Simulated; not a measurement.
Results of a calculation; reference values are marked as such.
All-electron atom: Ta+ in [Xe] 4f14 5d2.5 6s1 7s0.5 (fractional occupations, a model configuration). Code: a radial shooting solver on a logarithmic mesh with Libxc functionals. Model: non-relativistic Kohn-Sham, BP86, spin-polarised, spherical densities, point nucleus; open shells are filled with parallel spins first (spin-orbit coupling, left out, can overturn this in heavy ions); relativity is left out, which matters for an element this heavy.

Normalised radial functions P(r) = r R(r), r in bohr:

r         5p down   4f up  4f down
0.001328   0.0013  0.0000   0.0000
0.00218    0.0033  0.0000   0.0000
0.00358    0.0084  0.0000   0.0000
0.00588    0.0207  0.0000   0.0000
0.009655   0.0485  0.0001   0.0001
0.01586    0.1034  0.0004   0.0004
0.02604    0.1864  0.0023   0.0023
0.04241    0.2430  0.0125   0.0125
0.06965    0.1268  0.0593   0.0595
0.1144    -0.2202  0.2249   0.2255
0.1878    -0.2866  0.6234   0.6251
0.3084     0.3356  1.1395   1.1425
0.5065     0.3401  1.2607   1.2636
0.8317    -0.6910  0.8305   0.8302
1.355     -0.9501  0.3345   0.3294
2.225     -0.3610  0.0712   0.0672
3.654     -0.0395  0.0060   0.0054
6         -0.0007  0.0001   0.0001
9.853     0.0000  0.0000   0.0000
16.18     0.0000  0.0000   0.0000

5p down: eigenvalue -46.661 eV, 3 radial nodes at r = 0.0853, 0.244, 0.606 bohr, <r> = 1.33 bohr, 90 % of the charge inside 1.94 bohr. 4f up: eigenvalue -42.845 eV, 0 radial nodes, <r> = 0.619 bohr, 90 % of the charge inside 1.03 bohr. 4f down: eigenvalue -42.590 eV, 0 radial nodes, <r> = 0.616 bohr, 90 % of the charge inside 1.02 bohr.

Time and hardware: the run behind this took 0.28 s (wall time) on one thread (processor not recorded).
